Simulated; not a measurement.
## Telling isomers of CH5FOSn apart by their spectra

These gas-phase data were calculated for one isomer of CH5FOSn at PBE0-D3(BJ)/def2-SVP (harmonic, unscaled wavenumbers; equilibrium rotational constants with average atomic masses):

- rotational constants: 6.226, 2.982, 2.163 GHz
- all wavenumbers above 1500 cm⁻¹: 3739, 3139, 3022, 1948, 1930

Candidates:

(1) `[CH3][Sn@H]([OH])[F]`, a singlet
(2) `O[CH2][SnH2][F]`, a singlet
(3) `C[O][SnH2][F]`, a singlet

Q: Which structure fits?

A: Candidate (2). The band at 3739 cm⁻¹ lies where the O–H stretch is expected; (3) has no mode between 3300 and 4000 cm⁻¹. 2 modes lie between 1650 and 2000 cm⁻¹, one for each Sn–H bond, while (1) has 1.

The same quantities for all candidates:

```tsv
	rotational constants (GHz)	wavenumbers above 1500 cm⁻¹	E above the lowest, PBE0-D3(BJ)/def2-SVP (kcal/mol)
(1)	4.392, 4.108, 2.744	3901, 3209, 3207, 3081, 1941	0.0
(2)	6.226, 2.982, 2.163	3739, 3139, 3022, 1948, 1930	26.5
(3)	6.85, 2.752, 2.152	3113, 3067, 2988, 2001, 1954	18.5
```

Harmonic stretches to hydrogen usually lie a few per cent above observed fundamentals. Each candidate is one conformer. Atoms past krypton carry core potentials. Programs: an electronic-structure code.

Timing: 6 timed runs behind this (inputs of 9 atoms) took 1.7 to 5 min of wall time each (median 4.2 min), on 2 threads of Intel Xeon at 2.5 GHz (Skylake/Cascade Lake). Launch command: `dft run input.yaml --threads 2 --pin off --max-ram 4350MiB --events-out events.jsonl --progress --plain --runs-dir runs`. The hosts were shared, and the program was a development build.
